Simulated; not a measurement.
Reactions of `CN[CH2][SnH3]`.

Gas-phase electronic energies from the program, PBE0-D4/def2-TZVP geometries. CBS: MP2 limit from def2 TZ/QZ plus the TZ coupled-cluster correction, frozen cores. This one scheme is used for every species. def2 core potentials past Kr. For Sn, Te outer-core shells are correlated without core-valence functions, which leaves a few kJ/mol of doubt a bond. One conformer a species, not always the lowest.

Q: Order these by ΔE at CCSD(T)/CBS, lowest first. (Estimate.)
A. `CN[CH2][SnH3]` + tetrafluoromethane → `[F][SnH3]` + `CNCC(F)(F)F`
B. `CN[CH2][SnH3]` + `SS` → `CNCSS` + `[SnH4]`
C. `CN[CH2][SnH3]` + `O[SiH2][SiH3]` → `[SiH3][SiH2][O][SnH3]` + dimethylamine
D. `CN[CH2][SnH3]` + H₂Te → `[SnH4]` + `CNC[TeH]`
E. `CN[CH2][SnH3]` + `C#CC(O)Cl` → `C#C[CH](Cl)[SnH3]` + `CNCO`
F. `CN[CH2][SnH3]` + ethanol → `CC[O][SnH3]` + dimethylamine

A: A (-102.3 kJ/mol), C (-65.0 kJ/mol), F (-43.2 kJ/mol), E (-22.6 kJ/mol), B (-9.0 kJ/mol), D (+9.1 kJ/mol).

Largest T1 diagnostic: 0.014, for `[F][SnH3]`.

Wall-clock times of runs on species here: PBE0-D4/def2-TZVP vibrational analysis (13 runs), 1.5 s to 2.9 min each. They ran on 2 to 4 threads of various AMD EPYC and Arm Neoverse processors (where recorded), plus one NVIDIA H100 GPU for one of the runs. Some shared hosts and GPUs; development build.
